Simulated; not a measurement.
Question: These are the eigenvalues of the occupied orbitals of an atom or ion with whole-number occupations (eV). All-electron calculation, Dirac Kohn-Sham, PBE, spin-unpolarised, spherical densities, point nucleus. Program: a radial shooting solver on a logarithmic mesh with Libxc functionals.

orbital  eigenvalue
1s1/2     -112806.8
2s1/2     -20989.27
2p1/2     -20227.04
2p3/2     -16599.43
3s1/2     -5286.832
3p1/2     -4941.723
3p3/2     -4108.299
3d3/2     -3561.909
3d5/2     -3391.949
4s1/2     -1346.227
4p1/2     -1191.497
4p3/2     -975.4708
4d3/2     -729.0546
4d5/2     -689.2316
4f5/2     -365.7369
4f7/2     -355.4724
5s1/2     -306.0607
5p1/2     -246.6917
5p3/2     -196.4537
5d3/2     -109.8424
5d5/2     -102.4378
6s1/2      -58.2535
6p1/2      -41.3026
6p3/2      -33.0805
5f5/2      -15.3388
5f7/2      -14.6163
6d3/2      -14.3589
6d5/2      -13.7174

Which element is it, and in what charge state? The configuration may be excited. Open shells, if any, are shared by 2j + 1.

Answer: Z = 91, protactinium, charge +2: Pa2+ in [Rn] 5f2 6d1. The list shows which subshells hold electrons but not how many an open one holds; the 1s level, -4145.6 hartree, gives Z - s = 91.1 by -(Z - s)^2/2, which with screening and relativity narrows Z to a few neighbours, and the depths of the outer levels then fix element, charge and occupations together.

Cost: the calculation behind this took 0.27 s of wall time on one thread (processor not recorded).
